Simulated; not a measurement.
`C/C=C/Br` and `C/C=C/C#N` differ in one atom or group.

PBE0-D4/def2-TZVP geometries, multiplicity 1.

Scalar relativity is left out up to krypton.

```tsv
property	`C/C=C/Br`
HOMO–LUMO gap (ωB97M-V/def2-TZVPP) / eV	11.28
size of the dipole moment (PBE/def2-TZVPP) / D	1.93
LUMO energy (B3LYP/def2-TZVPP) / eV	-0.26
LUMO energy (PBE/def2-TZVPP) / eV	-1.03
HOMO energy (ωB97M-V/def2-TZVPP) / eV	-9.20
HOMO–LUMO gap (B3LYP/def2-TZVPP) / eV	6.56
```

**Question.** Give the same properties after the change, and the shifts. (Best estimate.)

**Answer.** The program gave:
| property | `C/C=C/C#N` | shift |
| --- | --- | --- |
| HOMO–LUMO gap (ωB97M-V/def2-TZVPP) / eV | 10.90 | -0.38 |
| size of the dipole moment (PBE/def2-TZVPP) / D | 4.72 | 2.79 |
| LUMO energy (B3LYP/def2-TZVPP) / eV | -1.56 | -1.30 |
| LUMO energy (PBE/def2-TZVPP) / eV | -2.30 | -1.27 |
| HOMO energy (ωB97M-V/def2-TZVPP) / eV | -10.10 | -0.90 |
| HOMO–LUMO gap (B3LYP/def2-TZVPP) / eV | 6.18 | -0.38 |

With PBE0 the HOMO falls by 0.92 eV and the LUMO falls by 1.31 eV, so the gap narrows by about 0.39 eV. PBE moves the HOMO by -0.93 eV and ωB97M-V by -0.90 eV. Dipoles are sizes alone; their direction can turn.

B3LYP here is the variant with VWN-RPA as its local correlation; programs differ in this.

Spin–orbit coupling is left out; it splits and shifts lone-pair levels of the heavy atoms by tenths of an eV.

Positive LUMOs are unbound, so they and the gaps depend on the basis.

Wall-clock times of runs on species here (9 to 10 atoms): PBE0-D4/def2-TZVPP single point (2 runs), 1.9 to 2.7 s each on 2 to 4 threads; PBE0-D4/def2-TZVP vibrational analysis, 69 s on 4 threads. They ran on AMD EPYC 7R13 or Intel Xeon Platinum 8488C. The hosts were shared, and the program was a development build.
